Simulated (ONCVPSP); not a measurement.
# PBEsol ONCV dataset for Gd, non-relativistic all-electron reference.

```
Element                 : gadolinium
Generator               : ONCVPSP 4.0.1
Type                    : optimised norm-conserving Vanderbilt (ONCV)
Functional              : PBEsol
Relativity              : non-relativistic
Frozen core             : [Kr] 4d10 5s2
Valence charge          : 16
Reference configuration : 4f7 5p6 5d1 6s2
Partial waves           : 6s: rc 1.75 bohr, ncon 4, nbas 8, qcut 3.6 1/bohr, 2 projectors, debl 1.4 Ha; 5p: rc 1.90 bohr, ncon 5, nbas 9, qcut 9.1 1/bohr, 3 projectors, debl 3 Ha; 5d: rc 3.00 bohr, ncon 3, nbas 8, qcut 6.2 1/bohr, 2 projectors, debl 3 Ha; 4f: rc 0.80 bohr, ncon 4, nbas 9, qcut 25 1/bohr, local
Local potential         : the f channel
Core correction         : Teter function, fcfact 4, rcfact 1.05
```

All-electron outer shells of the reference configuration (PBEsol, non-relativistic, ld1.x):

```json
{"shell": "5s", "level (eV)": "-43.69", "outermost node (bohr)": "0.70", "outermost maximum (bohr)": "1.27"}
{"shell": "5p", "level (eV)": "-26.54", "outermost node (bohr)": "0.72", "outermost maximum (bohr)": "1.39"}
{"shell": "4f", "level (eV)": "-13.12", "outermost node (bohr)": "–", "outermost maximum (bohr)": "0.56"}
{"shell": "6s", "level (eV)": "-3.80", "outermost node (bohr)": "1.71", "outermost maximum (bohr)": "3.64"}
{"shell": "5d", "level (eV)": "-3.32", "outermost node (bohr)": "0.79", "outermost maximum (bohr)": "1.90"}
```

(1) Does this generation succeed?

## Answers

(1) No. ONCVPSP 4.0.1 stopped with "ERROR pspot: first pseudo wave function has node, program will stop": the optimised pseudo-wave of the first projector has a node, so the radial equation cannot be inverted for a potential. It happened in the s channel.

Timing: the ONCVPSP run behind this lasted 0.85 s of wall time on one thread (processor not recorded).
